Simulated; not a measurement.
Input (wB97X-V/def2-TZVPD):

Input:
```yaml
crystal:
  periodic: [false, false, false]
  atoms:
    - {symbol: O, position_ang: [1.42178023, -0.15785977, -0.27437465]}
    - {symbol: S, position_ang: [0.12557724, -0.00871813, 0.29948988]}
    - {symbol: F, position_ang: [-0.61887949, 1.23295668, -0.16291058]}
    - {symbol: F, position_ang: [-0.86817359, -1.07713799, -0.12562729]}
basis:
  gaussian:
    orbitals: def2-TZVPD
hamiltonian:
  xc: {name: wB97X-V}
total_charge: 1
magnetization: {spin_polarized: true, initial_magnetization: 1}
output: {forces: true}
```

End of the output:

```
WARN dft: RAYON_NUM_THREADS=1 ignored (pool sized by the plan → 1); use --threads N
Functional definition: wB97X-V
integrals: 0.11 GiB planned
874 factors; their error is unknown
integrals: 0.14 GiB planned
215 factors; integrals over basis functions are off by at most 2.9e-5 eV
mean field: 1.18 GiB planned
mean field evaluation 1: about -18293.2587 eV, gradient 5.8e1 eV
mean field evaluation 2: about -18283.9162 eV, gradient 8.1e1 eV
mean field evaluation 4: about -18303.1991 eV, gradient 4.6e0 eV
mean field evaluation 8: about -18303.2953 eV, gradient 1.3e-1 eV
mean field evaluation 16: about -18303.3300 eV, gradient 1.1e-3 eV
mean field -18303.33001898 eV, -672.6349717547 hartree, gradient 3.0e-5 eV, S^2 0.760082; 0 other end points of the search recorded, 0 dependent functions left out
the calculation of the forces begins
reference -18303.33001739 eV, -672.6349716962 hartree; 21, 20 occupied and 145, 146 virtual orbitals, 874 factors
Total energy: -18303.33001739 eV, -672.6349716962 hartree
Atom 0 at     1.421780    -0.157860    -0.274375 Å, force    -0.452685     0.051712     0.177224 eV/Å
Atom 1 at     0.125577    -0.008718     0.299490 Å, force    -0.067192     0.000665    -0.408083 eV/Å
Atom 2 at    -0.618879     1.232957    -0.162911 Å, force     0.222556    -0.372597     0.121020 eV/Å
Atom 3 at    -0.868174    -1.077138    -0.125627 Å, force     0.297321     0.320220     0.109838 eV/Å
Dipole moment:    -0.034241     0.007814     0.255214 e Å
```
